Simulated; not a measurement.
The numbers below are computed, except where a source is named.
All-electron atom: Ni7+ in [Ne] 3s2 3p5.75 3d3.25 (fractional occupations, a model configuration).

Code: a radial shooting solver on a logarithmic mesh with Libxc functionals. Model: scalar-relativistic Kohn-Sham, PBE, spin-polarised, spherical densities, finite nucleus; open shells are filled with parallel spins first; Fermi nuclear charge, rms radius 3.7757 fm.

Energy parts (hartree):
| part | energy |
|---|---|
| total | -1503.99259 |
| kinetic | 1525.40074 |
| electron-nucleus | -3491.89269 |
| Hartree | 521.14500 |
| exchange-correlation | -58.64564 |

Orbitals (lengths in bohr, moments of r in powers of bohr; r(max) is where P^2 peaks; r(90%) holds 90 % of the orbital's charge):
orbital  occ.  eigenvalue (hartree)  r(90%)   r(max)      <r>
1s up       1             -307.4587  0.0966  0.03540  0.05410
1s down     1             -307.4532  0.0966  0.03540  0.05410
2s up       1             -41.89453   0.379   0.2046   0.2449
2s down     1             -41.78426   0.378   0.2044   0.2445
2p up       3             -36.84042   0.352   0.1650   0.2154
2p down     3             -36.75421   0.351   0.1648   0.2149
3s up       1              -9.37699    1.03   0.6238   0.6994
3s down     1              -9.16015    1.04   0.6252   0.7029
3p up       3              -7.86771    1.08   0.6237   0.7136
3p down  2.75              -7.65366    1.09   0.6257   0.7186
3d up    3.25              -5.45755    1.15   0.5644   0.7204
3d down     0              -5.23951    1.17   0.5693   0.7308
4s up       0              -3.47117    2.30    1.532    1.620
4s down     0              -3.39306    2.33    1.544    1.634
4p up       0              -3.01595    2.47    1.632    1.727
4p down     0              -2.94207    2.50    1.645    1.745
4d up       0              -2.32490    2.83    1.828    1.938

The highest occupied level is 3d up at -148.51 eV. Spin moment in Bohr magnetons: 3.5. The electron density at the nucleus is 1.98e+04 e/bohr^3 (large components only).

The calculation behind this took 0.18 s of wall time on one thread (processor not recorded).
